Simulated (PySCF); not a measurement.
Electron correlation in Cl (chlorine, neutral)

[Ne] 3s1 3p6, 2S determinant (an excited configuration). Calculation: PySCF 2.14, in x2c-QZVPPall with one added diffuse shell each of s, p, d, f type (10s7p5d3f1g, 86 functions); scalar relativity by spin-free X2C-1e. Frozen: [Ne]; 7 electrons correlated.

```
  level  correlation energy (mhartree)
   CCSD                        -339.58
    (T)                         -46.93
CCSD(T)                        -386.51
```

Diagnostics: T1 = 0.024, D1 = 0.0505, largest double amplitude 0.196.

Q: Is a single reference adequate?

A: Not fully. A double-excitation amplitude exceeds 0.15, a sign of near-degeneracy.
